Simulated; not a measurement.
Cost and result up the ladder for NbSe(SMe)3 (C₃H₉NbS₃Se) (17 atoms). The state is a singlet with charge 0. Geometry: PBE-D4/def2-SVP.

```xyz
17

Nb   -0.246    0.276   -0.072
Se    1.299   -1.373    0.361
S     0.537    1.685   -1.786
C     1.500    0.642   -2.960
H     2.404    0.249   -2.457
H     1.788    1.291   -3.810
H     0.883   -0.197   -3.330
S    -0.620    1.556    1.865
C     0.967    1.635    2.798
H     1.246    0.622    3.147
H     0.801    2.304    3.664
H     1.771    2.046    2.161
S    -2.278   -0.691   -0.756
C    -2.476   -2.276    0.162
H    -1.677   -2.982   -0.133
H    -3.467   -2.687   -0.108
H    -2.434   -2.100    1.253
```

The program on 4 threads of Intel Xeon on a shared host. Times are rough, and most runs start from the orbitals of an earlier one. PBE0-D4/def2-TZVP serves as the yardstick here, not as an exact answer. Differences are given only for rows in sets of like size (and for xTB, whose basis is part of the method), since another set adds its own error. Binding counts from free atoms at the same level (Nb sextet, Se triplet, S triplet, C triplet, H doublet; other spins of the atoms weren't run), without zero-point energy or a counterpoise term.

In the def2 sets Nb takes a core potential, while STO-3G treats all electrons; there is no spin–orbit coupling. B3LYP takes the VWN-RPA correlation. Correlated methods freeze 27 core orbitals; core or outer-core shells of Nb, Se are correlated, in sets that lack core-valence functions.

Correlated methods converge slowly with the basis.

```tsv
level	functions	binding energy per atom (eV)	difference from PBE0-D4/def2-TZVP (eV)	remarks
MP2/def2-TZVP	346	3.82	-0.02	test for broken spin undecided
B97M-V/def2-TZVP	346	3.85	0.01	–
PBE-D4/def2-TZVP	346	3.96	0.11	–
PBE0-D4/def2-SVP	204	3.86	–	–
PBE0-D4/def2-TZVP (with forces)	346	3.84	0.00	–
BLYP-D4/def2-TZVP	346	3.87	0.03	–
r2SCAN-D4/def2-TZVP	346	3.86	0.02	–
PBE-D4/def2-SVP	204	3.97	–	–
B3LYP-D4/def2-TZVP	346	3.84	0.00	–
HF/STO-3G	96	3.52	–	–
```

Question: Estimate how long each takes.

Answer: HF/STO-3G 2.8 s; PBE-D4/def2-SVP 6.5 s; PBE-D4/def2-TZVP 9.1 s; PBE0-D4/def2-SVP 12 s; BLYP-D4/def2-TZVP 14 s; r2SCAN-D4/def2-TZVP 20 s; B3LYP-D4/def2-TZVP 28 s; MP2/def2-TZVP 34 s; PBE0-D4/def2-TZVP (with forces) 38 s; B97M-V/def2-TZVP 43 s. On shared hardware such times vary by a factor of up to 3.
